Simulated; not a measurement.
The gradient vanishes at this geometry of Se2H2.

```xyz
4

Se     0.0000    -0.4866    -0.1904
Se     0.0000     0.1639     1.9825
H      1.0451     0.3588    -0.8961
H     -1.0451     0.3588    -0.8961
```
Charge 0, spin multiplicity 1.

### Question
Is this stationary point a minimum or a saddle point for PBE-D3(BJ)/def2-TZVP, restricted as run? Give the evidence from the Hessian.

### Answer
Minimum. Vibrational wavenumbers (cm⁻¹): 309, 650, 693, 1006, 2057, 2083. The finite-difference Hessian keeps the D3 coordination weights fixed. Another start of this set ends 105.9 kJ/mol lower at this level ([SeH][SeH]; C2).
